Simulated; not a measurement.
Computed with an electronic-structure code on PBE0-D4/def2-TZVP structures; ΔE is electronic, products minus reactants. CCSD(T)/CBS adds triple-zeta CCSD(T) − MP2 to the extrapolated MP2 energy (def2 sets, frozen cores). This one scheme is used for every species. Functionals use def2-TZVPP. B3LYP here is the variant with VWN-RPA as its local correlation; programs differ in this. Each species was taken in one conformer, which may not be the lowest.

Reaction (formal exchange of groups at a C–B bond): `BCBS` + `CC` → `CCCBS` + BH₃

`BCBS`:

Z-matrix (Å, degrees):
```
C
B 1 1.565
B 1 1.551 2 104.4
H 1 1.091 2 112.7 3 123.9
H 1 1.098 2 105.3 3 -114.3
S 2 1.778 1 124.7 3 -101.6
H 2 1.195 1 121.6 3 75.9
H 3 1.197 1 120.9 2 105.3
H 3 1.197 1 120.3 2 -72.1
H 6 1.346 2 98.9 1 -1.3
```

`CC`:

Cartesian coordinates in Å:
```
C -0.694 0.040 0.306
C 0.694 -0.040 -0.306
H -1.142 1.024 0.150
H -1.367 -0.701 -0.133
H -0.665 -0.140 1.383
H 1.142 -1.024 -0.150
H 1.367 0.701 0.132
H 0.665 0.140 -1.383
```

`CCCBS`:

Z-matrix (Å, degrees):
```
C
C 1 1.520
H 1 1.093 2 111.6
H 1 1.092 2 111.6 3 -120.8
H 1 1.094 2 110.7 3 119.4
C 2 1.523 1 112.8 3 -58.1
H 2 1.097 1 109.9 3 65.0
H 2 1.095 1 109.0 3 180.0
B 6 1.562 2 120.1 1 72.2
H 6 1.099 2 110.0 1 -53.9
H 6 1.102 2 110.2 1 -167.3
S 9 1.779 6 127.2 2 12.8
H 9 1.197 6 120.2 2 -170.3
H 12 1.345 9 99.6 6 -2.6
```

BH₃:

Cartesian coordinates in Å:
```
B 0.000 0.000 0.000
H 0.084 1.189 0.050
H 0.779 -0.679 0.597
H -0.863 -0.510 -0.647
```

CCSD(T)/CBS gives +16.5 kcal/mol.

Another level gave +17.4 kcal/mol. Which?
A. B3LYP-D4/def2-TZVPP
B. PBE-D4/def2-TZVPP
C. PBE/def2-TZVPP
D. SCS-MP2/def2-TZVPP

A. B3LYP-D4 17.4, SCS-MP2/def2-TZVPP 16.0, PBE-D4 19.0, PBE 20.3 kcal/mol.

Largest T1 diagnostic among the species: 0.014.

From PBE to PBE0 (25 % exact exchange), in def2-TZVPP and without D4, ΔE moves by −1.0 kcal/mol. The D4 term adds −1.9 kcal/mol with B3LYP and −1.1 kcal/mol with PBE0; it sums over pairs of atoms, weighted by their polarisabilities, and B3LYP, whose exchange is more repulsive, gets the larger term.

CCSD(T)/CBS has its own doubt, a few kJ/mol and more with outer-core shells, so smaller differences from it don't rank the levels.

Wall times of runs on species here (4 to 14 atoms): PBE-D4/def2-TZVPP single point (4 runs), 0.65 to 10 s each on 2 to 4 threads; PBE0-D4/def2-TZVPP single point (4 runs), 0.45 to 9.6 s each on 2 to 4 threads; B3LYP-D4/def2-TZVPP single point (4 runs), 0.55 to 13 s each on 2 to 4 threads; PBE0-D4/def2-TZVP vibrational analysis (3 runs), 3.5 s to 5.5 min each on 2 threads; PBE0-D4/def2-TZVP relaxation (4 runs), 2 s to 5.3 min each on 2 to 4 threads; CCSD(T)/def2-TZVPP single point (4 runs), 0.85 s to 4 min each on 2 to 4 threads. They ran on Arm Neoverse V1 or Intel Xeon at 2.5 GHz (where recorded). Some hosts were shared, and the program was a development build.
